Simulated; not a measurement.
`[AlH2]/[N]=C\[SeH]` + ethanol → `CC[O][AlH2]` + `N=C[SeH]`  (ligand exchange at the Al–N bond)

Isolated molecules relaxed with PBE0-D4/def2-TZVP; ΔE leaves out vibrations. CCSD(T)/CBS adds triple-zeta CCSD(T) − MP2 to the extrapolated MP2 energy (def2 sets, frozen cores). Functionals use def2-TZVPP. For Se outer-core shells are correlated without core-valence functions, which leaves a few kJ/mol of doubt a bond. Scalar relativity is left out up to krypton. Each species was taken in one conformer, which may not be the lowest.

| species | CAM-B3LYP energy (Eh) |
| --- | --- |
| `[AlH2]/[N]=C\[SeH]` | -2739.36652 |
| `CCO` | -155.03413 |
| `CC[O][AlH2]` | -398.11465 |
| `N=C[SeH]` | -2496.30176 |

(1) Work out ΔE.

(2) What do rigid-rotor, harmonic-oscillator terms from PBE0-D4/def2-TZVP frequencies (298.15 K, 1 bar) make of the CCSD(T)/CBS value? (An estimate is asked.)

Largest T1 diagnostic among the species: 0.013.

Results:

(1) ΔE = (-398.11465) + (-2496.30176) − (-2739.36652) − (-155.03413) = -0.01576 Eh = -0.43 eV. CCSD(T)/CBS gives -0.43 eV.

(2) The calculation gave: ΔZPE = +0.01 eV, ΔH = -0.43 eV, ΔS = 0 J/(mol·K), ΔG = -0.43 eV.

In def2-TZVPP, CCSD(T) changes the Hartree–Fock value by +0.04 eV (the triples alone add +0.02 eV) and MP2 changes it by +0.06 eV. From BLYP to BHLYP (50 % exact exchange), in def2-TZVPP and without D4, ΔE moves by −0.08 eV. Leaving LDA and LC-ωPBE aside and taking each functional with its dispersion term where it has one, the values, not all of them listed here, spread over 0.13 eV, from ωB97X-V to PBE-D4.

Wall-clock times of runs on species here (6 to 11 atoms): LC-wPBE/def2-TZVPP single point (2 runs), 1.4 to 3.7 s each; PBE0-D4/def2-TZVPP single point (4 runs), 1.5 to 4.7 s each; PBE0-D4/def2-TZVP relaxation (4 runs), 13 to 47 s each; PBE0-D4/def2-TZVP vibrational analysis (4 runs), 45 s to 3.3 min each. They ran on 2 threads of Arm Neoverse V2 (where recorded). Some hosts were shared, so the times are rough. The program was a development build.
